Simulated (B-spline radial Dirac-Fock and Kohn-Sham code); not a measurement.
# Binding energies of Md⁸⁴⁺

System: the Md⁸⁴⁺ ion in the configuration [Ne] 3s2 3p5; nuclear rms radius 5.8921 fm (A = 258).

The run's input, task.json:

```json
{"items": [{
  "Z": 101,
  "q": 84,
  "cfg": [[1, 0, 2], [2, 0, 2], [2, 1, 6], [3, 0, 2], [3, 1, 5]],
  "A": 258,
  "rrms": 5.8921,
  "do": ["binding"]
}]}
```

Launch: `python xray_run.py task.json out`

These are calculated numbers from a radial finite-basis atomic code; the model is Dirac-Fock ΔSCF + Breit + QED. Correlation energy is missing from these numbers. Energies are counted from the vacuum level. Subshells whose hole state is unreliable or did not converge are left out.

All terms are in eV, carry their sign (relaxation lowers the binding energy) and add up to the binding energy; ⟨r⟩ is the mean radius of the orbital in the initial state.

| subshell | −ε (Koopmans) | relaxation | Gaunt | retardation | self-energy | vacuum polarisation | binding energy | ⟨r⟩ (bohr) |
| --- | --- | --- | --- | --- | --- | --- | --- | --- |
| K | 154787.5 | -43.91 | -737.12 | 70.87 | -506.30 | 146.40 | 153717.4 | 0.012 |
| L1 | 36450.7 | -9.24 | -93.14 | 7.21 | -90.55 | 25.65 | 36290.6 | 0.048 |
| L2 | 35575.3 | -13.09 | -150.40 | 10.38 | -13.35 | 4.38 | 35413.2 | 0.038 |
| M1 | 14369.9 | -1.11 | -23.77 | 2.54 | -23.99 | 6.85 | 14330.4 | 0.121 |
| M2,3 | 12903.0 | -1.15 | -27.55 | 5.42 | -3.70 | 0.35 | 12876.4 | 0.129 |

For the deepest level, K (1s), the Breit terms make up -0.433 % of the binding energy, QED -0.234 % and orbital relaxation -0.029 %.

Going to the tabulated ground configuration of the next ion removes an electron from M2,3 (3p), computed at 12876.4 eV. NIST lists 12310 ± 200 eV as the ionisation energy of this species (theoretical), -566.37 eV from the computed value. Where a p, d or f shell is open in either ion the computed value averages over both j values and all terms, while the table refers to the lowest levels; that difference holds spin-orbit splitting (largest in heavy or highly charged ions), term energies where several electrons share open shells, and correlation, and it can reach 10 % or more.
